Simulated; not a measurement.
Reactions of `[CH3][AlH2]`.

Gas-phase electronic energies from the program, PBE0-D4/def2-TZVP geometries. CBS: MP2 limit from def2 TZ/QZ plus the TZ coupled-cluster correction, frozen cores. This one scheme is used for every species. DFT in def2-TZVPP. def2 core potentials past Kr. For Br, Sn outer-core shells are correlated without core-valence functions, which leaves a few kJ/mol of doubt a bond. Scalar relativity is left out up to krypton. Each species was taken in one conformer, which may not be the lowest.

| reaction | r2SCAN-D4 (kJ/mol) | B2PLYP (kJ/mol) |
| --- | --- | --- |
| `[CH3][AlH2]` + `[SiH3]O[SiH2]Br` → `[AlH2][SiH2]O[SiH3]` + `CBr` | 175 | 172 |
| `[CH3][AlH2]` + `[SiH3]B[SiH3]` → `[AlH2][B]([SiH3])[SiH3]` + CH₄ | -16 | -5 |
| `[CH3][AlH2]` + `[CH3][SnH2][CH2]Cl` → `[AlH2][CH2]Cl` + `[CH3][SnH2][CH3]` | 4 | 2 |
| `[CH3][AlH2]` + `N[Si]1(Cl)CO1` → `[AlH2][NH][Si]1(Cl)CO1` + CH₄ | -115 | -115 |

Q: Give the CCSD(T)/CBS values in the same order. (An estimate is asked.)

A: The calculation gave: 175, -11, 3, -116 kJ/mol.

Largest T1 diagnostic: 0.015, for `[AlH2][B]([SiH3])[SiH3]`.

Wall times of runs on species here: PBE0-D4/def2-TZVP vibrational analysis (7 runs), 1.7 s to 1.9 min each. They ran on 2 to 4 threads of various AMD EPYC, Arm Neoverse and Intel Xeon processors (where recorded), plus one NVIDIA H100 GPU for one of the runs. Some shared hosts and GPUs; development build.
